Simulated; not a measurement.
Nb(CH2)Cl3 (CH₂Cl₃Nb), relaxed as a singlet with RKS PBE-D4/def2-SVP, starting from the GFN2-xTB geometry. Force threshold 0.02 eV/Å.

In the def2 sets Nb takes a core potential; there is no spin–orbit coupling. The restricted singlet is unstable towards broken spin symmetry in Hartree–Fock (as tested in another run); at PBE-D4/def2-SVP this wasn't settled.

Start:

```
atom   x (Å)   y (Å)   z (Å)
 Nb1  -0.281  -0.107   0.714
  C2   0.409  -0.067  -1.156
  H3  -0.190   0.127  -2.052
  H4   1.452  -0.214  -1.454
 Cl5   1.157  -1.248   1.908
 Cl6  -2.427  -0.531   0.603
 Cl7  -0.120   2.039   1.439
```

```csv
step,energy (eV),largest force component (eV/Å),SCF passes
1,-40163.7948,3.171,32
2,-40164.0870,0.431,38
3 (rejected),-40164.0702,0.938,31
4,-40164.1096,0.284,31
5,-40164.1113,0.334,32
6,-40164.1153,0.014,33
```

Force components are those of the run's own axes.

End:

| atom | x (Å) | y (Å) | z (Å) |
| --- | --- | --- | --- |
| Nb1 | -0.257 | -0.067 | 0.666 |
| C2 | 0.395 | -0.063 | -1.121 |
| H3 | -0.258 | 0.142 | -1.993 |
| H4 | 1.470 | -0.197 | -1.361 |
| Cl5 | 1.192 | -1.341 | 1.893 |
| Cl6 | -2.476 | -0.605 | 0.556 |
| Cl7 | -0.066 | 2.131 | 1.359 |

By distances, no bond broke or formed. The bond that changes most is Nb1–Cl5, from 2.19 to 2.29 Å (atoms count from 1).

No frequencies were taken in this run, so the end may be a saddle point.

Run time 6.5 s (4 threads of Intel Xeon Platinum 8488C on a shared host).
